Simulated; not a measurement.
The gradient vanishes at this geometry of OH3 (point group Cs).

```xyz
4

O     -0.1209     0.0000     0.1029
H      0.8616     0.0000    -0.0433
H     -0.4257     1.1386    -0.0298
H     -0.4257    -1.1386    -0.0298
```
Charge 0, spin multiplicity 2.

Q: A frequency calculation with PBE/6-31G*, unrestricted follows. What does it show?

A: First-order saddle, 1787i cm⁻¹. Harmonic wavenumbers (cm⁻¹): 1787i, 222, 741, 1340, 2005, 3417. The lowest imaginary mode moves mainly H4, H3. Stepping along it and relaxing lowers the energy by 88.2 kJ/mol: it ends as a complex of H2O + H (closest contact O1···H3 2.4 Å), SMILES O.[H], and the point group is then Cs (minimum). At the final point <S²> = 0.75. At the end point: Which piece holds the spin is not read from the run.
